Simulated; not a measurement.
Program: an electronic-structure code. Geometries: PBE0-D4/def2-TZVP. ΔE: electronic, gas phase. CCSD(T)/CBS is the MP2 limit (def2-TZVPP, def2-QZVPP) plus CCSD(T) − MP2 in def2-TZVPP, frozen cores. Functionals use def2-TZVPP. B3LYP here is the variant with VWN-RPA as its local correlation; programs differ in this. HSE06 is defined as in plane-wave codes. def2 core potentials past Kr. For Sn outer-core shells are correlated without core-valence functions, which leaves a few kJ/mol of doubt a bond. Scalar relativity is left out up to krypton. Each species was taken in one conformer, which may not be the lowest.

`C[CH2][Sn][OH]` + `[F][Zn-]1[O]C(C(F)(F)F)=CC(C(F)(F)F)=[O+]1` → `[OH][Sn-]1[O]C(C(F)(F)F)=CC(C(F)(F)F)=[O+]1` + `C[CH2][Zn][F]`  (redistribution)

| level | ΔE (kJ/mol) | difference from CCSD(T)/CBS |
| --- | --- | --- |
| revPBE-D4 | -71.3 | -22.3 |
| r2SCAN-D4 | -62.9 | -13.9 |
| PBE0-D4 | -56.9 | -7.9 |
| B2PLYP | -58.3 | -9.3 |
| B3LYP | -62.8 | -13.8 |
| HSE06 | -54.3 | -5.3 |
| BHLYP | -46.0 | 3.0 |
| LC-ωPBE | -54.8 | -5.8 |
| HF/def2-SVP | -3.8 | 45.2 |
| CCSD/def2-TZVPP | -38.9 | 10.1 |
| CCSD(T)/CBS | -49.0 | 0 |

Largest T1 diagnostic among the species: 0.016.

The D4 term adds −3.0 kJ/mol with B3LYP and −2.1 kJ/mol with PBE0; it sums over pairs of atoms, weighted by their polarisabilities, and B3LYP, whose exchange is more repulsive, gets the larger term. In def2-TZVPP, CCSD(T) changes the Hartree–Fock value by −25.5 kJ/mol (the triples alone add −4.4 kJ/mol) and MP2 changes it by −39.4 kJ/mol. At CCSD(T), def2-SVP lies +32.7 kJ/mol from the extrapolated value and def2-TZVPP +5.7 kJ/mol.

CCSD(T)/CBS has its own doubt, a few kJ/mol and more with outer-core shells, so smaller differences from it don't rank the levels.

Wall-clock times of runs on species here (9 to 17 atoms): revPBE-D4/def2-TZVPP single point (4 runs), 1.8 to 6 s each on 2 to 11 threads, plus one NVIDIA H100 GPU for 2 of the runs; PBE0-D4/def2-TZVP vibrational analysis (3 runs), 68 s to 2.5 min each on 2 to 11 threads, plus one NVIDIA H100 GPU for 2 of the runs. They ran on AMD EPYC 7R13 or Arm Neoverse V1 (where recorded). Some hosts and some GPUs were shared, and the program was a development build.
